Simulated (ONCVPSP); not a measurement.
## Plane-wave convergence, ONCV potential for Cu

ONCVPSP 4.0.1 input, shortened (lines: element, Z, core and valence counts, functional; n l f; lmax; l rc ep ncon nbas qcut; lloc lpopt rc5 dvloc0; l nproj debl; icmod fcfact rcfact), PBE, scalar-relativistic:

```
  Cu 29.00    4    3        4      upf
    1    0    2.00
    2    0    2.00
    2    1    6.00
    3    0    2.00
    3    1    6.00
    3    2   10.00
    4    0    1.00
    2
    0    2.16    0.00    5    8    2.80
    1    0.85    0.00    5   10   13.20
    2    0.85    0.00    4    8   16.60
    4    5    0.60    1.00
    0    2    3.60
    1    2    0.80
    2    1    2.50
    4    0.55    0.00
```

In the p channel the program set the typed energies aside and used -2.651, 0.250 Ha.

Task: For each optimised wave give the share of its norm inside rc, the residual kinetic energy above qcut (Ha) and the cutoffs (Ha) for errors of 10, 1, 0.1 and 0.01 mHa per electron.

Result:

| wave | norm inside rc | residual KE | 10 mHa | 1 mHa | 0.1 mHa | 0.01 mHa |
| --- | --- | --- | --- | --- | --- | --- |
| 4s | 0.294 | 4.1e-03 | 3.0 | 9.6 | 27.6 | 33.9 |
| s projector 2 | 0.110 | 2.8e-01 | 12.6 | 32.5 | 41.0 | 46.8 |
| 3p | 0.684 | 1.1e-04 | 33.4 | 63.0 | 88.8 | 421.3 |
| p projector 2 | 0.032 | 9.8e-06 | 24.6 | 34.3 | 64.2 | 87.1 |
| 3d | 0.491 | 5.3e-05 | 97.2 | 115.7 | 131.7 | 568.0 |

The occupied waves need 116 Ha and 132 Ha for 1 and 0.1 mHa. Note: ghosts flagged at negative energy: s at -245.5 eV; GHOST(+) flagged for s at 168.1 eV. A true bound ghost makes a file unfit for plane-wave use. 2 of 4 tests not solved or not reliable.

Cost: the ONCVPSP run behind this needed 9.2 s of wall time on one thread (processor not recorded).
